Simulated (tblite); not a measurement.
C7H6NO (doublet state).
Structure used (GFN2-xTB), in Å, numbered top down from 1:
```xyz
15
C7H6NO angstrom
C     -3.7469    1.2431    0.7626
C     -2.9055    0.4869    0.3642
C     -1.9629   -0.4694   -0.1784
O     -2.2391   -1.2438   -1.0694
N     -0.7543   -0.4146    0.4328
C      0.3487   -1.2625    0.0185
C      1.5314   -0.4924   -0.2809
C      2.5076    0.2197   -0.4723
C      3.6007    0.9761   -0.7051
H     -4.4701    1.9145    1.1232
H     -0.5769    0.2858    1.1358
H      0.5737   -2.0010    0.8023
H     -0.0005   -1.8013   -0.8732
H      4.5850    0.5938   -0.5043
H      3.5047    1.9731   -1.0946
```

Method: GFN2-xTB as coded in tblite; computed harmonic values from a numerical Hessian at the method's own geometry, unscaled. Against measured fundamentals such values can be off by several per cent, at times by over 20. One conformer, not necessarily the lowest. Open shells enter through the occupations alone, without spin polarisation, and single modes of such species can be off by tens of per cent.

Harmonic wavenumbers (cm⁻¹): 34.9, 49.1, 83.2, 123.6, 138.5, 188.5, 248.2, 250.3, 279.0, 336.2, 415.5, 469.6, 516.1, 563.3, 617.1, 653.6, 686.4, 721.0, 834.5, 871.1, 953.9, 980.3, 1064.6, 1148.7, 1185.9, 1274.7, 1318.7, 1394.9, 1407.8, 1419.8, 1723.4, 2198.0, 2251.2, 2864.3, 2901.5, 3108.5, 3135.1, 3377.0, 3457.6.

A = 3832, B = 689.6, C = 621.1 MHz; mass 120.045 u (most abundant isotopes); point group C1, symmetry number 1; spin multiplicity 2.

Problem. What is the zero-point energy?

Solution. Half the sum of the wavenumbers: 22623 cm⁻¹ = 64.68 kcal/mol.

Problem. What is S at 500 K and 1 bar for an ideal gas of classical rigid rotors and harmonic oscillators?

Solution. Translation 42.86, rotation 31.20, vibration 52.54, spin (R ln 2) 1.38: S = 128.0 cal/(mol K).

Problem. And Cp and H(500 K) − H(0)?

Solution. Cp = 51.08 cal/(mol K), of which vibrations give 43.13 (their classical limit is 39 R = 77.5); H(500 K) − H(0) = 16.50 kcal/mol without the zero-point energy, 12.52 from vibrations.

Problem. Blend soft modes into free rotors: weight 1/[1 + (100 cm⁻¹/ν̃)⁴] for the oscillator and the rest for a rotor with moment μB/(μ + B), μ = h/(8π²ν), B = 10⁻⁴⁴ kg m². What vibrational entropy results?

Solution. 47.38 cal/(mol K) in place of 52.54, which changes −T·S at 500 K by +2.58 kcal/mol.

Problem. What must be added to the electronic energy to get the Gibbs energy at 500 K and 1 bar?

Solution. ZPE + [H(500 K) − H(0)] − T·S = 64.68 + 16.50 − 63.99 = 17.19 kcal/mol.

Hindered rotation and anharmonicity are outside this model. Other conformers, if any are populated, would add a mixing term that is left out. The structure is chiral; the term R ln 2 for an equal mix with its mirror image is left out.

The GFN2-xTB harmonic vibrations run behind this (15 atoms in its input) took 0.35 s of wall time on one thread of Arm Neoverse V2. The host was shared, so the time is rough.
